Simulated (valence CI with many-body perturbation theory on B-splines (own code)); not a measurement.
The numbers below are computed, except where a source is named.
## Hyperfine factors and g values of Fm¹⁸⁺

Level of theory: relativistic CI+MBPT: four valence electrons over a frozen Dirac-Fock core [Xe] 4f14 5d10, a basis of 8 s, 8 p, 9 d, 9 f, 6 g, 3 h, 2 i functions for each j, with the one-electron correlation potential Σ1, the two-electron term Σ2, the three-electron term Σ3, Breit, model QED; selected CI, second order for the rest, scaled by the run's own slope (own B-spline code, finite nucleus).

No measured levels were compared; by estimate terms of the open shell hold to a few per cent of their energy, and close levels can change places; configurations with another count of f electrons can be misplaced by thousands of cm⁻¹. Core correlation moves these levels by up to 16000 cm⁻¹, and in measured spectra 5 to 20 % of such shifts remained as error; rates that hang on mixing are uncertain with them.

A/g_I is the dipole constant over the nuclear g factor μ/I (μ in nuclear magnetons, uniformly magnetised nucleus), B/Q the quadrupole constant per barn. Both hold the static response of the core; the bare values leave it out. Large factors of s and p1/2 electrons are usually good to 5 to 10 %; those of open d and f shells near neutrality can be off by tens of per cent, and small factors of p3/2, d and f electrons come from cancelling terms and can be off by a factor of two or in sign, in half-filled shells by more. B is blank for J = 1/2, where it vanishes, and for nearly pure S terms. Energies count from the lowest level. Levels with J = 0 are left out.

Levels are named by their leading jj configuration (3d3/2^4 stands for four electrons in 3d with j = 3/2), which in mixed levels can hold well under half, so a name can repeat and another be missing. Letters in brackets count levels of one name in rising energy.

| Level | E (cm⁻¹) | g | A/g_I (MHz) | A/g_I bare | B/Q (MHz/b) | B/Q bare |
| --- | --- | --- | --- | --- | --- | --- |
| (5f5/2^2 6s^2) J=4 | 0.0 | 0.835 | 1980 | 2150 | 3330 | 2530 |
| (5f5/2^2 6s^2) J=2 | 9482 | 0.750 | 1360 | 1200 | -1730 | -1240 |
| (5f5/2 5f7/2 6s^2) J=5 | 23559 | 1.032 | 1530 | 1870 | 4050 | 2880 |
| (5f5/2 5f7/2 6s^2) J=4 | 29043 | 1.072 | 1980 | 2390 | 558 | 340 |
| (5f5/2 5f7/2 6s^2) J=3 | 29618 | 1.081 | 1470 | 1830 | -1210 | -961 |
| (5f5/2 5f7/2 6s^2) J=6 | 40138 | 1.125 | 1360 | 1930 | 5770 | 3990 |
| (5f5/2 5f7/2 6s^2) J=2 | 45595 | 1.133 | 677 | 1070 | -1740 | -1320 |
| (5f5/2 5f7/2 6s^2) J=1 | 53485 | 1.500 | 541 | 1120 | 1350 | 963 |
| (5f7/2^2 6s^2) J=4 | 55861 | 1.140 | 1500 | 1890 | -276 | -159 |
| (5f5/2 6s^2 6p1/2) J=3 | 56088 | 0.829 | 39100 | 37300 | 2320 | 1510 |
| (5f7/2^2 6s^2) J=6 | 60761 | 1.039 | 1500 | 1670 | 7730 | 5590 |
| (5f5/2 6s^2 6p1/2) J=2 | 65452 | 0.982 | -26900 | -24800 | 318 | -32.4 |
| (5f7/2^2 6s^2) J=2 | 75754 | 1.167 | -5260 | -4220 | -2340 | -1740 |
| (5f7/2 6s^2 6p1/2) J=3 | 86471 | 1.190 | -26300 | -24300 | 1610 | 527 |
| (5f7/2 6s^2 6p1/2) J=4 | 91460 | 1.086 | 28400 | 27300 | 406 | -705 |
| (5f5/2^3 6s) J=4 | 180160 | 0.644 | -60900 | -57700 | 749 | 637 |
| (5f5/2^3 6s) J=5 | 188360 | 0.928 | 36900 | 35000 | 654 | 507 |
| (5f5/2^3 6s) J=1 | 199250 | 0.273 | -157000 | -149000 | -178 | -171 |
| (5f5/2^3 6s) J=2 [a] | 202380 | 1.194 | 121000 | 114000 | 410 | 227 |
| (5f5/2^2 5f7/2 6s) J=6 [a] | 203500 | 1.071 | 35600 | 34000 | 1330 | 867 |
| (5f5/2^3 6s) J=2 [b] | 209310 | 0.507 | -89000 | -84700 | -96.1 | -79.5 |
| (5f5/2^2 5f7/2 6s) J=5 [a] | 210330 | 0.997 | 4270 | 4520 | 58.1 | -24.0 |
| (5f5/2^3 6s) J=3 | 213750 | 1.108 | 72400 | 68700 | 1280 | 900 |
| (5f5/2^2 5f7/2 6s) J=7 [a] | 215530 | 1.150 | 37600 | 36100 | 2360 | 1500 |
| (5f5/2^2 5f7/2 6s) J=2 [a] | 215650 | 1.469 | 91400 | 87400 | -1160 | -948 |
| (5f5/2^2 5f7/2 6s) J=4 [a] | 216030 | 1.000 | -21200 | -19400 | -1690 | -1320 |
| (5f5/2^2 5f7/2 6s) J=3 [a] | 217510 | 1.048 | 23700 | 22800 | -2590 | -1960 |
| (5f5/2^2 5f7/2 6s) J=5 [b] | 220980 | 1.051 | 37600 | 35900 | -708 | -536 |
| (5f5/2^2 5f7/2 6s) J=4 [b] | 224200 | 0.995 | 15100 | 14700 | 813 | 534 |
| (5f5/2^2 6s 6p1/2) J=4 [a] | 225530 | 0.931 | 5830 | 5900 | 2790 | 2020 |
| (5f5/2^2 5f7/2 6s) J=8 [a] | 225570 | 1.197 | 40800 | 39400 | 3570 | 2280 |
| (5f5/2^2 5f7/2 6s) J=1 [a] | 226470 | 1.014 | -109000 | -101000 | -913 | -653 |
| (5f5/2^2 5f7/2 6s) J=6 [b] | 226810 | 0.960 | -24000 | -22200 | 3310 | 2320 |
| (5f5/2^2 5f7/2 6s) J=2 [b] | 228030 | 1.157 | 28700 | 27800 | -507 | -371 |
| (5f5/2^2 5f7/2 6s) J=4 [c] | 228670 | 1.039 | 34400 | 32900 | -57.0 | -22.1 |
| (5f5/2^2 5f7/2 6s) J=3 [b] | 230350 | 0.973 | 4440 | 4460 | -825 | -628 |
| (5f5/2 5f7/2^2 6s) J=5 [a] | 233420 | 1.206 | 37300 | 36000 | 1650 | 963 |

The calculation behind this took 8.3 min of wall time on one thread of Intel Xeon at 2.3 GHz. The host was shared, so the time is rough.
